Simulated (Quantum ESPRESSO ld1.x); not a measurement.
Species: Md XXX. Configuration: [Xe] 4f14 5d4 (the NIST ground configuration). Calculated with ld1.x of Quantum ESPRESSO 7.5: Dirac Kohn-Sham, relativistic LDA (MacDonald-Vosko exchange, VWN5 correlation), spin-unpolarised, spherical densities, point nucleus; open shells fill j = l - 1/2 first.

Radial electron density D(r) = 4 pi r^2 rho(r):

```
   r/bohr * D(r) (the largest magnitude, 198, reaches the edge; | marks zero)
 0.001429 |               *
  0.00186 |                    *
 0.002422 |                          *
 0.003154 |                                *
 0.004107 |                                      *
 0.005348 |                                           *
 0.006963 |                                             *
 0.008995 |                                            *
  0.01171 |                                         *
  0.01525 |                                       *
  0.01986 |                                         *
  0.02586 |                                                *
  0.03367 |                                                      *
  0.04384 |                                                    *
  0.05709 |                                             *
  0.07434 |                                              *
   0.0968 |                                                     *
    0.126 |                                                 *
   0.1641 |                                    *
   0.2137 |                                     *
   0.2783 |                                      *
   0.3624 |                        *
   0.4718 |             *
   0.6144 |        *
      0.8 |   *
    1.042 |*
    1.356 *
    1.766 *
```

D(r) has 4 maxima, at r = 0.00731, 0.0368, 0.104, 0.251 bohr, and minima at 0.0157, 0.0644, 0.182 bohr, inside which lie 2.12, 10.73, 30.25 electrons.

The run behind this took 0.91 s of wall time on one thread of Intel Xeon at 2.6 GHz. The host was shared with other jobs, which can slow a run.
